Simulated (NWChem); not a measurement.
|  | SMILES | formula | geometry optimised at |
|---|---|---|---|
| A | [F][Mo](=[S])(=[S])[SH] | MoHS3F | PBE0/def2-SVP |
| B | [F][Sn][I] | SnIF, singlet | PBE0/def2-SVP |
| C | [SnH]([NH2])([F])[F] | SnNH3F2 | PBE-D3(BJ)/def2-SVP |
| D | [PH2][In]([PH2])[PH2] | InP3H6 | PBE0/def2-SVP |

Rank by dipole moment, lowest first, as NWChem gives it at PBE0/STO-3G, non-relativistic. Flexible species stand in one conformer each, which need not be the lowest.

C (0.23 D), D (0.51 D), A (1.37 D), B (2.78 D)
